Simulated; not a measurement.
Input:

```yaml
crystal:
  periodic: [false, false, false]
  atoms:
    - { symbol: C, position_ang: [-1.5797, 1.0949, -0.6973] }
    - { symbol: Si, position_ang: [-0.5756, 0.2487, 0.4856] }
    - { symbol: C, position_ang: [1.2358, 0.4816, 0.1064] }
    - { symbol: Si, position_ang: [1.3778, -1.3678, 0.4929] }
    - { symbol: "N", position_ang: [-0.3643, -1.4118, 0.1051] }
    - { symbol: H, position_ang: [-1.3193, 0.9709, -1.7443] }
    - { symbol: H, position_ang: [-2.6492, 0.837, -0.6197] }
    - { symbol: H, position_ang: [-1.5526, 2.2391, -0.5548] }
    - { symbol: H, position_ang: [-0.9274, 0.4429, 1.9532] }
    - { symbol: H, position_ang: [1.82, 1.1144, 0.8418] }
    - { symbol: H, position_ang: [1.4946, 0.7345, -0.8938] }
    - { symbol: H, position_ang: [2.0439, -2.1812, -0.4893] }
    - { symbol: H, position_ang: [1.4691, -1.6965, 1.9038] }
    - { symbol: H, position_ang: [-0.486, -1.5358, -0.8607] }
basis:
  gaussian: { orbitals: STO-3G }
hamiltonian:
  xc: blyp
  dispersion: d4
relax:
  f_tol: 0.02
  max_steps: 40
scf:
  lower_state_search: "off"
```

Run as:

```bash
$ dft run input.yaml --threads 1 --pin off --max-ram 2048MiB --backend cpu --events-out ev --progress --plain --runs-dir out
```

Hardware: 1 thread of Arm Neoverse V2, on a shared host.

Roughly how long does this run take, and how much memory?

43 s, with a peak of 0.12 GiB, for 20 ionic steps.
